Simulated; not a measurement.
Si₄C₅, relaxed as a singlet with RKS PBE0-D4/def2-SVP, starting from the GFN2-xTB geometry. Force threshold 0.02 eV/Å.

The restricted singlet is unstable towards broken spin symmetry in Hartree–Fock (as tested in another run); at PBE0-D4/def2-SVP this wasn't settled. The structure comes from a short search, and lower isomers may exist.

Start:

```tsv
atom	x (Å)	y (Å)	z (Å)
Si1	1.826	0.548	-0.793
Si2	1.508	-0.295	1.380
Si3	0.199	1.441	-2.349
Si4	-0.544	-0.438	2.671
C5	-1.591	0.447	-0.059
C6	0.134	-1.072	0.367
C7	-0.772	0.378	-1.202
C8	0.326	-0.569	-0.926
C9	-1.084	-0.439	0.911
```

Question: Estimate the energy that the relaxation releases and the steps that it takes.

Answer: 3.21 eV, in 29 steps; 83 s on 4 threads of Intel Xeon Platinum 8488C on a shared host. No frequencies were taken in this run, so the end may be a saddle point.

Question: Does the start keep its bonding and symmetry?

Answer: Bonds lost: Si2–Si4 (atoms count from 1). Bonds formed: Si4–C5 (atoms count from 1). Point group Cs at the start, C2 at the end, both within 0.05 Å.

Question: Predict the relaxed structure.

Answer: 
Cartesian coordinates in Å:
```
Si 2.104 0.182 -1.596
Si 2.215 -1.023 0.761
Si -0.249 1.176 -2.258
Si -2.440 -0.195 1.856
C -1.349 0.518 0.565
C 0.424 -0.997 0.507
C -0.476 0.987 -0.470
C 0.614 0.046 -0.469
C -0.843 -0.694 1.103
```
Bond lengths: 5 × C–Si 1.81 to 1.87 Å; 5 × C–C 1.42 to 1.44 Å; 2 × Si–Si 2.64 to 2.65 Å.
